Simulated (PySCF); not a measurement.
Species: Au(NCMe)(SMe), C3H6AuNS (singlet state).
Bonds: Au1–N2, Au1–S8, N2–C3, C3–C4, S8–C9. Hydrogens: H5, H6, H7 on C4; H10, H11, H12 on C9.

Theory: PBE0-D3(BJ)/def2-SVP geometry optimisation, gas phase, def2 core potentials past Kr (PySCF 2.14.0).

Task: Give the optimised bond lengths and angles.

Result: 
```
                  bond  length (Å)
                Au1–N2       2.031
                Au1–S8       2.265
                 N2–C3       1.154
                 C3–C4       1.447
   C4–H5, C4–H6, C4–H7       1.100
                 S8–C9       1.824
C9–H10, C9–H11, C9–H12       1.099
```

Bonds in one row agree within 0.01 Å and their mean is given. A selection of angles:
```
     angle  degrees
 N2–Au1–S8    177.5
 Au1–N2–C3    179.4
  N2–C3–C4    180.0
  C3–C4–H5    109.8
  H5–C4–H6    109.0
 Au1–S8–C9    104.3
 S8–C9–H10    112.2
 S8–C9–H11    106.5
H10–C9–H11    108.2
H10–C9–H12    109.2
```

The 6 heavy atoms lie in one plane (0.006 Å rms). S8 (sulfur bonded to Au and C) is bent (angle 104.3°). Au1 (gold bonded to N and S) is almost linear (angle 177.5°).

Point group: near Cs, missed by 0.14 Å at most; the miss may be what the optimiser left on a soft mode. Whether it is a minimum is left open (no frequencies).

The PBE0-D3(BJ)/def2-SVP geometry optimisation behind this (12 atoms in its input) took 61 s of wall time on one thread of Arm Neoverse V2, with a peak memory of 0.53 GiB. The host was shared with other jobs.
